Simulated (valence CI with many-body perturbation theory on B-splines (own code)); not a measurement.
## Ts¹⁴⁺: calculated level list

Level of theory: relativistic CI+MBPT: three valence electrons over a frozen Dirac-Fock core [Rn] 5f14, a basis of 7 s, 7 p, 8 d, 6 f, 4 g, 1 h functions for each j, with the one-electron correlation potential Σ1, the two-electron term Σ2, the three-electron term Σ3, Breit, model QED; selected CI, second order for the rest, scaled by the run's own slope (own B-spline code, finite nucleus).

No measured levels were compared; by estimate terms of the open shell hold to 2 to 4 % of their energy, and close levels can change places. The list stops below the first excitations out of the core. The start configuration was taken from a lighter ion of the sequence.

Levels 1 to 30 of 30, with energies above the lowest level, (6d3/2^3) J=3/2. "Leading %" is the weight of the configuration and term that name the level; weights of strongly mixed levels are sums over their largest components and can fall short, so below about 35 % the name and the second component can differ from the true leading terms, or belong to a minority configuration. In the jj column 3d3/2^4 stands for four electrons in 3d with j = 3/2.

```csv
No.,Configuration,Term,J,E (eV),Leading %,Second component,Leading jj
1,6d3,4F,3/2,0.000,47,38 % 6d3 2D,6d3/2^3 (98 %)
2,6d3,4F,5/2,7.337,83,15 % 6d3 2D,6d3/2^2 6d5/2 (99 %)
3,6d3,4P,3/2,8.138,38,31 % 6d3 4F,6d3/2^2 6d5/2 (98 %)
4,6d3,2G,7/2,8.848,48,34 % 6d3 4F,6d3/2^2 6d5/2 (96 %)
5,6d3,4P,1/2,8.870,57,42 % 6d3 2P,6d3/2^2 6d5/2 (99 %)
6,6d3,2H,9/2,8.952,46,41 % 6d3 2G,6d3/2^2 6d5/2 (99 %)
7,6d3,2D,5/2,12.119,40,36 % 6d3 4P,6d3/2^2 6d5/2 (94 %)
8,6d3,4F,7/2,16.035,64,33 % 6d3 2G,6d3/2 6d5/2^2 (98 %)
9,6d3,4F,9/2,16.743,51,41 % 6d3 2H,6d3/2 6d5/2^2 (97 %)
10,6d3,4P,3/2,17.302,41,38 % 6d3 2D,6d3/2 6d5/2^2 (99 %)
11,6d3,2P,1/2,17.557,57,42 % 6d3 4P,6d3/2 6d5/2^2 (99 %)
12,6d3,4P,5/2,17.963,39,35 % 6d3 2D,6d3/2 6d5/2^2 (94 %)
13,6d3,2H,11/2,18.161,100,,6d3/2 6d5/2^2 (100 %)
14,6d3,2D,5/2,19.108,47,38 % 6d3 2F,6d3/2 6d5/2^2 (97 %)
15,6d3,2F,7/2,19.272,79,19 % 6d3 2G,6d3/2 6d5/2^2 (98 %)
16,6d3,2D,3/2,21.945,75,19 % 6d3 2P,6d3/2 6d5/2^2 (93 %)
17,6d3,2G,9/2,25.379,50,36 % 6d3 4F,6d5/2^3 (98 %)
18,6d3,2D,3/2,27.106,47,37 % 6d3 2P,6d5/2^3 (93 %)
19,6d3,2D,5/2,28.693,61,21 % 6d3 2F,6d5/2^3 (95 %)
20,6d2 7s,4F,3/2,33.487,78,19 % 6d2 7s 2D,6d3/2^2 7s (98 %)
21,6d2 7s,4F,5/2,34.392,45,28 % 6d2 7s 2F,6d3/2^2 7s (96 %)
22,6d2 7s,4P,1/2,37.141,60,26 % 6d2 7s 2S,6d3/2^2 7s (95 %)
23,6d2 7s,4F,7/2,41.852,88,10 % 6d2 7s 2F,6d3/2 6d5/2 7s (98 %)
24,6d2 7s,4F,5/2,42.472,52,19 % 6d2 7s 2F,6d3/2 6d5/2 7s (97 %)
25,6d2 7s,4P,3/2,43.321,85,9 % 6d2 7s 2D,6d3/2 6d5/2 7s (99 %)
26,6d2 7s,2F,5/2,43.883,47,38 % 6d2 7s 4P,6d3/2 6d5/2 7s (99 %)
27,6d2 7s,2G,9/2,43.969,61,38 % 6d2 7s 4F,6d3/2 6d5/2 7s (95 %)
28,6d2 7s,2P,3/2,44.847,45,32 % 6d2 7s 2D,6d3/2 6d5/2 7s (95 %)
29,6d2 7s,2G,7/2,44.897,73,26 % 6d2 7s 2F,6d3/2 6d5/2 7s (99 %)
30,6d2 7s,2P,1/2,45.509,73,24 % 6d2 7s 4P,6d3/2 6d5/2 7s (96 %)
```

The ionisation energy to 6d2 3F_2 of the next ion comes out as 248.77 eV. All 30 levels together are meant to be complete up to 49.704 eV.

The run behind this took 88 s (wall time) on one thread of Arm Neoverse V1. The host was shared with other jobs.
